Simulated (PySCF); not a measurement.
## Spinor energies of Pu(67+) (plutonium, charge +67)

Start: [Ar] 3d9; 3d3/2 filled at m_j = -1/2, +1/2, +3/2; 3d5/2 filled at m_j = -5/2, -3/2, -1/2, +1/2, +3/2, +5/2. Calculated with PySCF 2.14 in an even-tempered Gaussian basis (15 s from 23 bohr⁻², ratio 2.8; 13 p from 30 bohr⁻², ratio 2.8; 8 d from 30 bohr⁻², ratio 2.8; 3 f from 110 bohr⁻², ratio 3): generalised Hartree-Fock with the X2C-1e Hamiltonian and a Gaussian nucleus; one run each with spin-orbit coupling (SO) screened by Boettger's factors, then bare. This is a chosen level, not necessarily the ground level.

```
spinor shell  electrons  ε, screened SO (eV)  ε, bare SO (eV)  weight of nominal j (bare SO)  rms radius, bare SO (bohr)
       1s1/2          2            -127078.0        -127074.0                          1.000                      0.0148
       2s1/2          2             -27724.7         -27723.7                          1.000                      0.0597
       2p1/2          2             -26913.9         -27008.1                          1.000                      0.0497
       3s1/2          2             -10151.2         -10151.0                          1.000                       0.150
       3p1/2          2              -9791.9          -9814.7                          1.000                       0.141
       3p3/2          4              -8734.7          -8729.1                          1.000                       0.160
       3d3/2          3              -8226.0          -8242.6                          1.000                       0.137
       3d5/2          6              -8010.7          -8001.0                          1.000                       0.142
```

(1) Where does 2p3/2 lie, and what is the 2p spin-orbit splitting (bare SO)?

| quantity | screened SO | bare SO |
| --- | --- | --- |
| E (hartree) | -25381.03211 | -25385.45454 |
| M_J | 3/2 | 3/2 |
| ⟨J²⟩ | 3.750 | 3.750 |
| ⟨L²⟩ | 6.186 | 6.196 |
| ⟨S²⟩ | 0.936 | 0.946 |

Each row is a mean over spinors that exchange with the open shell spreads.

Breit and QED terms are absent; they matter most for the inner s and p1/2 levels.

Densities and radii are taken from the X2C orbitals without a picture-change correction, which distorts them close to the nucleus.

Results:

(1) At -22608.7 eV, 4399.4 eV above 2p1/2.
